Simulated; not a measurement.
Results of a calculation; reference values are marked as such.
Species: Lr81+. Configuration: [Ar] 3d4. Level of theory: non-relativistic Kohn-Sham, LB94 model potential, spin-polarised, spherical densities, point nucleus; open shells are filled with parallel spins first (spin-orbit coupling, left out, can overturn this in heavy ions); relativity is left out, which matters for an element this heavy (a radial shooting solver on a logarithmic mesh with Libxc functionals).

Normalised radial functions P(r) = r R(r), r in bohr:

r	2p down	3s down	3d down
0.0009424	0.0173	0.3069	0.0001
0.001298	0.0322	0.4069	0.0002
0.001802	0.0604	0.5349	0.0004
0.002501	0.1124	0.6875	0.0011
0.003472	0.2060	0.8548	0.0028
0.004781	0.3654	1.0079	0.0071
0.006637	0.6403	1.1049	0.0177
0.009213	1.0820	1.0596	0.0434
0.01279	1.7386	0.7655	0.1031
0.01761	2.5831	0.1577	0.2292
0.02445	3.5293	-0.7482	0.4893
0.03394	4.2355	-1.6085	0.9606
0.04712	4.2552	-1.7607	1.6827
0.06489	3.3795	-0.6461	2.5039
0.09007	1.9171	1.4718	3.0557
0.125	0.6890	2.9804	2.8122
0.1736	0.1326	2.5620	1.7637
0.239	0.0116	1.1171	0.6711
0.3318	0.0003	0.2075	0.1203
0.4606	0.0000	0.0128	0.0077

2p down: eigenvalue -28613 eV, 0 radial nodes, <r> = 0.0511 bohr, 90 % of the charge inside 0.0821 bohr. 3s down: eigenvalue -11769.0 eV, 2 radial nodes at r = 0.0188, 0.0723 bohr, <r> = 0.144 bohr, 90 % of the charge inside 0.208 bohr. 3d down (empty): eigenvalue -11085.3 eV, 0 radial nodes, <r> = 0.116 bohr, 90 % of the charge inside 0.176 bohr.

The run behind this took 0.1 s on one thread (processor not recorded).
